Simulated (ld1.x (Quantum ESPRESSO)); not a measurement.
## Pseudopotential generation for einsteinium (Es): ultrasoft, PBEsol, scalar-relativistic.

einsteinium (Es), ultrasoft, made with ld1.x (Quantum ESPRESSO) 7.5 (PBEsol, scalar-relativistic). Core [Xe] 4f14 5d10 5f10, reference 6s2 6p6 6d1 7s2 7p0. Waves: 6s (bound): rcut 1.60, rcutus 1.75 bohr; 7s (bound): rcut 1.60, rcutus 1.75 bohr; 6p (bound): rcut 2.50, rcutus 3.25 bohr; 7p (bound, empty): rcut 2.50, rcutus 3.25 bohr; 6d (bound): rcut 2.90, rcutus 3.20 bohr; 6d channel at 0.3 Ry: rcut 2.90, rcutus 3.20 bohr. Local part: all-electron potential smoothed inside 3.05 bohr (lloc = -2). Core correction: Bessel-smoothed model core inside 1.10 bohr. Augmentation charge: PSQ, radius 1.35 bohr.

Poles of the logarithmic derivatives, all-electron (AE) and pseudo (PS). s: poles at 0.7 (AE) and 0.7 (PS) Ry. p: poles at -2.0, 2.0 (AE) and -2.0, 2.0 (PS) Ry. d: poles at 0.3, 4.1 (AE) and 0.3, 4.2 (PS) Ry. Test radius 3.53 bohr.

- Cutoffs needed: 18 Ry and 25 Ry (the cutoffs (Ry, on a coarse ladder) from which the occupation-weighted sum of valence levels, in a spherical-Bessel basis at the reference potential, stays within 10 and 1 mRy of its value at 400 Ry)
- Ghost test: no extra level below or beside the all-electron valence levels (s, p, d, f tested) (spherical-Bessel basis up to 400 Ry, 20 bohr box)
- Configuration tests: test run stopped at test 1 of 7 (negative rho)
- Lowest eigenvalue of the overlap operator: 0.08 (p channel)
- Density cutoff estimated by the generator: 202 Ry

Timing: the calculation behind this needed 1.9 s of wall time on one thread (processor not recorded).
